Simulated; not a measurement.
The numbers below are computed, except where a source is named.
Ionisation ladder of mercury, from Hg XXXIX to Hg XLI. Each ion is in the ground configuration listed by NIST, and IE = E(next ion) - E(this ion). Code: a radial shooting solver on a logarithmic mesh with Libxc functionals. Model: Dirac Kohn-Sham, LDA (Slater exchange, Perdew-Wang correlation), spin-unpolarised, spherical densities, finite nucleus; open shells fill j = l - 1/2 first; Fermi nuclear charge, rms radius 5.4648 fm.

| species | configuration | IE, Delta-SCF (eV) | -e(HOMO) (eV) | HOMO | <r> HOMO (bohr) | IE, NIST (eV) | kind | error (eV) |
|---|---|---|---|---|---|---|---|---|
| Hg XXXIX | [Kr] 4d6 | 1782.0 | 1752.5 | 4d5/2 | 0.386 | 1780 | theory | +2.0 |
| Hg XL | [Kr] 4d5 | 1841.5 | 1811.7 | 4d5/2 | 0.384 | 1839 | theory | +2.5 |
| Hg XLI | [Kr] 4d4 | 1931.0 | 1900.4 | 4d3/2 | 0.374 | 1928 | theory | +3.0 |

Reference values: NIST Atomic Spectra Database (exp. = measured, semi-emp. = semi-empirical, theory = theoretical value adopted there). The ionisation energy per charge of the ion left behind rises most, in proportion, at Hg XLI ([Kr] 4d4), from 46.038 to 47.097 eV. Spin polarisation and multiplet splitting are left out, so open shells lie too high by an amount that depends on their filling.

Beside tabulated values, note that spin-unpolarised runs miss the spin-polarisation part of the exchange energy of open shells.

Cost: 4 timed runs behind this needed 0.09 to 3.4 s of wall time each, on one thread (processor not recorded).
